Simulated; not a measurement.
All-electron atom: Lv in [Rn] 5f14 6d10 7s2 7p4 (a chosen configuration; the ground configuration is not known). Method: Dirac Kohn-Sham, PBE, spin-unpolarised, spherical densities, point nucleus; open shells are shared between the two j in proportion to 2j + 1; computed with a radial shooting solver on a logarithmic mesh with Libxc functionals.

Spin-orbit splittings of the eigenvalues, e(l+1/2) - e(l-1/2), with zeta = 2 splitting/(2l+1) and mean radii in bohr:

shell  occ.  splitting (eV)  zeta (eV)  <r> j=l-1/2  <r> j=l+1/2
2p        6           13450       8967      0.02852      0.04282
3p        6            3278       2185      0.09170       0.1172
3d       10           525.9      210.4      0.09967       0.1064
4p        6           945.5      630.3       0.2092       0.2553
4d       10           144.3      57.73       0.2463       0.2580
4f       14           42.95      12.27       0.2369       0.2424
5p        6           277.7      185.2       0.4264       0.5148
5d       10           37.73      15.09       0.5399       0.5649
5f       14           8.510      2.431       0.6350       0.6499
6p        6           63.43      42.29       0.8890        1.109
6d       10           5.550      2.220        1.362        1.456
7p        4           6.494      4.329        2.337        3.370

The run behind this took 0.25 s of wall time on one thread of Intel Xeon Platinum 8375C. The host was shared with other jobs.
